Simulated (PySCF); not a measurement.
Write Cartesian coordinates for `FC1=CC(F)=C(F)C(F)=C1F` as optimised with PBE0-D3(BJ)/def2-SVP.

```
atom  x, y, z in Å
F1    -1.0383    2.3855   -0.7736
C2    -0.5491    1.2172   -0.3913
C3    -1.3727    0.2749    0.2103
C4    -0.8334   -0.9429    0.6034
F5    -1.5962   -1.8584    1.1788
C6     0.5166   -1.2275    0.4033
F7     1.0274   -2.3868    0.7765
C8     1.3309   -0.2698   -0.2015
F9     2.6103   -0.5233   -0.3947
C10    0.8038    0.9573   -0.6030
F11    1.5857    1.8546   -1.1756
H12   -2.4296    0.4881    0.3713
```

Any rigid rotation of these coordinates is as good. Atoms count from 1 in this order. The 6-membered ring C2–C3–C4–C6–C8–C10 has internal angles of 119.2° to 121.0°; it is planar, 0.00 Å rms from its mean plane, widest ring torsion 0°. The 11 heavy atoms lie in one plane (0.001 Å rms).

Bonds between heavy atoms (Å): F1–C2 1.323, C2–C3 1.389, C3–C4 1.389, C4–F5 1.323, C4–C6 1.394, C6–F7 1.321, C6–C8 1.395, C8–F9 1.319, C8–C10 1.395, C10–F11 1.321, C2–C10 1.394.

Method: PySCF, PBE0-D3(BJ)/def2-SVP geometry optimisation, gas phase.

Point group: C2v (tolerance 0.08 Å). Whether it is a minimum is left open (no frequencies).

Time and hardware: the PBE0-D3(BJ)/def2-SVP geometry optimisation behind this (12 atoms in its input) took 53 s of wall time on 2 threads of AMD EPYC 7R13, with a peak memory of 0.69 GiB. The host was shared with other jobs.
